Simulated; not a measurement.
Spin states of OsH5, started square pyramidal. Each multiplicity (2, 4) was relaxed separately, from its own PBE0/def2-TZVP with def2 ECPs geometry; that of the doublet:

```xyz
6

Os    -0.3157    -0.1741     0.2586
H      0.5429    -0.1650     1.6773
H      1.1206     0.4554     0.1414
H      0.0599     0.7736    -0.9387
H     -1.6205     0.4814    -0.5277
H      0.2127    -1.3713    -0.6111
```

Charge 0. Energies are electronic, without zero-point terms. Only these multiplicities were tried. The multiplicity alone is fixed; the spatial state is the one that the search reached.

Results with CCSD(T)/def2-TZVP with def2 ECPs (unrestricted):

```
state    ΔE (kcal/mol)  <S²> of the reference  point group                                                           bonding                  Hessian
-------  -------------  ---------------------  -----------  ----------------------------------------------------------------  -----------------------
doublet            0.0                   0.78           Cs  same bonds, five-coordinate with largest angles of 144° and 123°                  minimum
quartet           18.5                   3.82           Cs  same bonds, five-coordinate with largest angles of 141° and 137°  not tested (no Hessian)
```

- doublet: distances Os1–H2 1.658 Å, Os1–H3 1.577 Å, Os1–H4 1.577 Å, Os1–H5 1.658 Å, Os1–H6 1.578 Å; angles at Os1 59, 67, 67, 88, 88, 108, 108, 123, 123, 144°.
- quartet: distances Os1–H2 1.653 Å, Os1–H3 1.667 Å, Os1–H4 1.640 Å, Os1–H5 1.640 Å, Os1–H6 1.653 Å; angles at Os1 61, 69, 69, 93, 93, 127, 127, 137, 137, 141°.

Frozen orbitals beyond the core potentials: 0. Spin–orbit coupling is left out, which matters for heavy atoms.
